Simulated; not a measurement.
**A series of barriers**

Ring closure by c–h transfer: in every member these bonds form or tighten: B–C, F–H; these break or loosen: B–F, C–H. Only the spectator groups change.

Gas-phase electronic energies, without zero-point energy, by CCSD(T) at an estimated basis limit (MP2 extrapolated from triple and quadruple zeta, plus CCSD(T) − MP2 in triple zeta); the program, def2-TZVPP and QZVPP, frozen cores, on PBE0-D4/def2-TZVP structures. Extrapolation: Hartree–Fock as exp(−7.88 √X), correlation as X^−2.97. All energies, in eV, count from the reactant; the end structure is reached by relaxing down from the saddle. Brackets give SMILES, or, where every atom is bracketed, only which atoms are joined. Steps whose reference was doubtful or whose search ended elsewhere are left out.

| reactants | products | saddle | end structure | saddle by PBE-D4/TZ |
| --- | --- | --- | --- | --- |
| CH₃BClFO ([CH3][O][B]([F])[Cl]) | CH₂BClO ([Cl][B]1[CH2][O]1) + HF | 4.040 | 3.071 | 3.530 |
| CH₄BFO ([CH3][O][BH][F]) | CH₃BO ([BH]1[CH2][O]1) + HF | 3.930 | 3.042 | 3.422 |
| C₂H₆BFO ([CH3][O][B]([CH3])[F]) | C₂H₅BO ([CH3][B]1[CH2][O]1) + HF | 3.907 | 2.940 | 3.393 |
| C₂H₇BFN ([CH3][N]([CH3])[BH][F]) | C₂H₆BN ([CH3][N]1[BH][CH2]1) + HF | ? | 3.234 | 3.792 |

**Question.** What is the height of the saddle for C₂H₇BFN ([CH3][N]([CH3])[BH][F])? (To be estimated.)

**Answer.** By the calculation: 4.311 eV relative to the reactant, the highest of the series.

**Question.** How do the PBE-D4 saddles lie against the coupled-cluster estimate?

**Answer.** All lower, by 0.509 to 0.519 eV.

T1 diagnostic: at most 0.015.

For scale, one of the runs: CCSD(T)/def2-TZVPP, 253 basis functions, launched by `dft run in.yaml --threads 4 --pin off --events-out ev --progress --plain --max-ram 9574MiB`. The run took 2.5 min on 4 CPU threads of an Arm Neoverse V2 (shared host), with 6 GiB of host memory at its peak.
